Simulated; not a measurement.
Reaction (formal exchange of groups at a B–C bond): `C=CB(Cl)CO` + CH₄ → `C=CB(C)Cl` + CH₃OH

Computed with an electronic-structure code on PBE0-D4/def2-TZVP structures; ΔE is electronic, products minus reactants. CBS: MP2 limit from def2 TZ/QZ plus the TZ coupled-cluster correction, frozen cores. This one scheme is used for every species. Functionals use def2-TZVPP. One conformer a species, not always the lowest.

`C=CB(Cl)CO`:

Z-matrix (Å, degrees):
```
C
O 1 1.419
B 1 1.568 2 116.4
H 1 1.102 2 111.6 3 127.4
H 1 1.098 2 106.2 3 -119.6
H 2 0.960 1 108.5 3 -60.4
C 3 1.541 1 123.6 2 -3.2
Cl 3 1.766 1 116.0 2 176.9
C 7 1.335 3 124.0 1 173.6
H 7 1.089 3 117.8 1 -6.2
H 9 1.086 7 121.1 3 0.4
H 9 1.086 7 122.3 3 -179.6
```

CH₄:

Cartesian coordinates in Å:
```
C 0.000 0.000 0.000
H -0.468 0.748 -0.639
H -0.458 0.029 0.988
H 1.065 0.212 0.087
H -0.139 -0.989 -0.436
```

`C=CB(C)Cl`:

```xyz
11

C    -1.353   -0.590    1.530
C    -0.369   -0.666    0.632
B     0.100    0.508   -0.258
C     1.242    0.380   -1.310
Cl   -0.727    2.069   -0.118
H    -1.896    0.337    1.685
H    -1.650   -1.438    2.139
H     0.143   -1.622    0.521
H     1.921   -0.450   -1.101
H     0.776    0.171   -2.283
H     1.814    1.301   -1.437
```

CH₃OH:

Z-matrix (Å, degrees):
```
C
O 1 1.409
H 1 1.097 2 112.4
H 1 1.090 2 107.0 3 -118.5
H 1 1.097 2 112.4 3 123.0
H 2 0.959 1 108.5 3 -61.6
```

```csv
level,ΔE (kJ/mol),difference from CCSD(T)/CBS
r2SCAN-D4,1.1,3.3
PBE0-D4,-0.7,1.5
ωB97X-V,-0.4,1.8
B2PLYP,-1.6,0.6
r2SCAN,0.5,2.7
PBE0,-2.2,0.0
MP2/def2-TZVPP,-1.5,0.7
CCSD/def2-TZVPP,-2.4,-0.2
SCS-MP2/def2-QZVPP,-3.5,-1.3
HF/CBS(def2),-8.0,-5.8
CCSD(T)/CBS,-2.2,0
```

Largest T1 diagnostic among the species: 0.012.

In def2-TZVPP, CCSD(T) changes the Hartree–Fock value by +6.1 kJ/mol (the triples alone add +1.4 kJ/mol) and MP2 changes it by +5.6 kJ/mol.

CCSD(T)/CBS has its own doubt, a few kJ/mol and more with outer-core shells, so smaller differences from it don't rank the levels.

Wall times of runs on species here (5 to 12 atoms): PBE0-D4/def2-TZVPP single point (4 runs), 0.25 to 3.8 s each on 2 to 4 threads; wB97X-V/def2-TZVPP single point (4 runs), 0.75 to 9.5 s each on 2 to 4 threads; MP2/def2-QZVPP single point (2 runs), 28 to 45 s each on 4 threads; CCSD(T)/def2-TZVPP single point (4 runs), 0.55 s to 5.6 min each on 2 to 4 threads. They ran on Arm Neoverse V1 or Arm Neoverse V2 (where recorded). Some hosts were shared, so the times are rough. The program was a development build.
